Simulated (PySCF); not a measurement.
## AtN: from constants to spectrum

ROHF-CCSD(T) constants of AtN, ³Σ⁻ (triplet), unpaired electrons π ↑↑ (basis At def2-SVPD with ECP60, N def2-SVPD; scalar-relativistic core potentials; PySCF 2.14; masses 209.9871 and 14.0031 u):

```
ωe              : 492.2 cm⁻¹
ωexe            : 4.11 cm⁻¹
Be              : 0.27515 cm⁻¹
αe              : 0.00252 cm⁻¹
D (centrifugal) : 3.44e-07 cm⁻¹
De to At + N    : 1.21 eV
```

Question: Give the vibrational terms G(v) and spacings up to v = 6.

Answer: G(v) = ωe(v+½) − ωexe(v+½)².

| v | G(v) (cm⁻¹) | G(v) − G(v−1) | Bv (cm⁻¹) |
| --- | --- | --- | --- |
| 0 | 245 |  | 0.2739 |
| 1 | 729 | 484 | 0.2714 |
| 2 | 1205 | 476 | 0.2689 |
| 3 | 1672 | 468 | 0.2663 |
| 4 | 2132 | 459 | 0.2638 |
| 5 | 2583 | 451 | 0.2613 |
| 6 | 3026 | 443 | 0.2588 |

Question: How well does the Morse estimate ωe²/(4ωexe) reproduce De, and what is D0?

Answer: It gives 1.83 eV, 151 % of the computed De. D0 = De − G(0) = 1.21 − 0.03 = 1.18 eV.

Correlated steps freeze 5 core orbitals. Correlated levels converge slowly with the basis: in double zeta they bind strong bonds too weakly, by up to about 1 eV, and carry superposition errors of some tenths. Spin–orbit coupling is left out, which matters for elements this heavy, above all for dissociation energies. The state was picked by a PBE0 search and need not be the measured ground state.
